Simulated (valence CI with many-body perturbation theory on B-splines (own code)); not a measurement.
Results of a calculation; reference values are marked as such.
Hs LXXVII: what the settings do

Level of theory: relativistic CI+MBPT: four valence electrons over a frozen Dirac-Fock core [Ar] 3d10, a basis of 6 s, 6 p, 5 d, 3 f, 1 g functions for each j, with the one-electron correlation potential Σ1 (screened to all orders), the two-electron term Σ2, the three-electron term Σ3, Breit, model QED; selected single and double excitations, second order for the rest, scaled by the run's own slope (own B-spline code, finite nucleus).

The last digits are not significant, and no measured levels were compared; by estimate large intervals hold to a few tenths of a per cent, small ones and those within an open d or f shell to about a per cent.

The reference run has the lowest level (4s^2 4p1/2^2) J=0 and an ionisation energy of 6842.26 eV. Its largest variational space holds 9999 state functions.

Levels are named by their leading jj configuration (3d3/2^4 stands for four electrons in 3d with j = 3/2), which in mixed levels can hold well under half, so a name can repeat and another be missing.

Changed runs:
A. factor on the speed of light 1 → 10; QED terms on → off; selection threshold (hartree) 2e-08 → 1e-05
B. shift of the energy in Σ1 (hartree) 0 → -106.667
C. logarithmic knot step 0.27 → 0.4
D. box radius (bohr) 1.4884 → 0.46 (bad on purpose)

Excitation energies of the reference run in cm⁻¹, and shifts in cm⁻¹:

| Level | Reference | A | B | C |
| --- | --- | --- | --- | --- |
| (4s^2 4p1/2 4p3/2) J=1 | 6146580 | -6128438 | -1150 | -1.9 |
| (4s^2 4p1/2 4p3/2) J=2 | 6200740 | -6161225 | -1150 | -1.7 |
| (4s 4p1/2^2 4p3/2) J=2 | 7749440 |  | -559 | -26 |
| (4s 4p1/2^2 4p3/2) J=1 | 7938570 |  | -560 | -25 |
| (4s^2 4p1/2 4d3/2) J=2 | 8396290 |  | -492 | -17 |
| (4s^2 4p1/2 4d3/2) J=1 | 8668750 |  | -513 | -17 |
| (4s^2 4p1/2 4d5/2) J=2 | 9684730 |  | -1128 | -18 |
| (4s^2 4p1/2 4d5/2) J=3 | 9703720 |  | -1132 | -18 |
| (4s 4p1/2^2 4d3/2) J=1 | 10016800 |  | +100 | -41 |
| (4s 4p1/2^2 4d3/2) J=2 | 10075500 |  | +95 | -41 |
| (4s 4p1/2^2 4d5/2) J=3 | 11269400 |  | -546 | -42 |
| (4s 4p1/2^2 4d5/2) J=2 | 11381100 |  | -541 | -41 |
| Ionisation energy (eV) | 6842.26 | -949.01 | -0.77 | -0.0052 |

A blank means that the level has no clear partner in that run.

Run D: It gave no result. The program said: "need at least one array to concatenate".

Time and hardware: 5 timed runs behind this (1 unconverged or failed) lasted 13 to 23 s of wall time each (median 20 s), on one thread of Arm Neoverse V2. The hosts were shared, so the times are rough.
